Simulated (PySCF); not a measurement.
# Structure elucidation problem

Molecular formula: C₄H₁₇N₃Si₃. Simulated spectra:

1H NMR (400 MHz, computed): δ 5.08 (s, 4H), 5.05 (s, 2H), 1.28 (s, 9H), 0.74 (br s, 2H).

13C{1H} NMR (computed): δ 52.4 (C), 32.6 (CH3).

- PBE0-D3(BJ)/def2-SVP geometry
- σ from GIAO-CAM-B3LYP/pcSseg-1
- code: PySCF 2.14
- equivalent nuclei averaged, isolated molecule, relativity neglected, one computed conformer

Chemical shifts δ = σref − σ; 1H (σref 31.33) and 13C (σref 182.45) vs TMS, all at this level.

Task: Deduce the structure.

Result: 
1. Rings plus π bonds: 1 (1 ring in the answer).
2. 2 carbon signals for 4 carbons: some carbons are equivalent by symmetry or fast rotation.
3. Carbon types of the structure: 1 × C, 3 × CH3, leaving 8 H on heteroatoms.
4. δC 52.4: fully substituted sp3 carbon bonded to N; the inductive effect lowers its shielding.
5. δC 32.6: methyl carbon; saturated and bonded to C and H only.
6. δH 5.08, 5.05: hydrogen on a silicon bonded to 2 N, in a 6-membered ring.
7. δH 1.28: hydrogen on a methyl carbon.
8. δH 0.74: hydrogen on a nitrogen bonded to 2 Si, in a 6-membered ring; exchangeable, gas-phase position.

The compound is `[SiH2]1N[SiH2]N(C(C)(C)C)[SiH2]N1`.

This is the structure that produced the data.

OH and NH positions are those of a molecule without intermolecular hydrogen bonds; in solution they move with solvent, concentration and temperature, and exchange usually removes their couplings. Shifts are as computed, not scaled to solution data. Of 1211 compounds with measured shifts, 218 miss one by over three times the rms of a fit or turn the order of signals round; such compounds aren't used in these exercises. No couplings were computed; multiplicities are counted from neighbouring protons, with m where these are inequivalent, close in shift, in a saturated or five-membered ring or joined by F or P, and br s for small geminal =CH2 splittings.

The CAM-B3LYP/pcSseg-1 NMR shielding run behind this (27 atoms in its input) took 5.3 min (wall time) on one thread of Intel Xeon at 2.5 GHz, with a peak memory of 1.8 GiB. The host was shared with other jobs, which can slow a run.
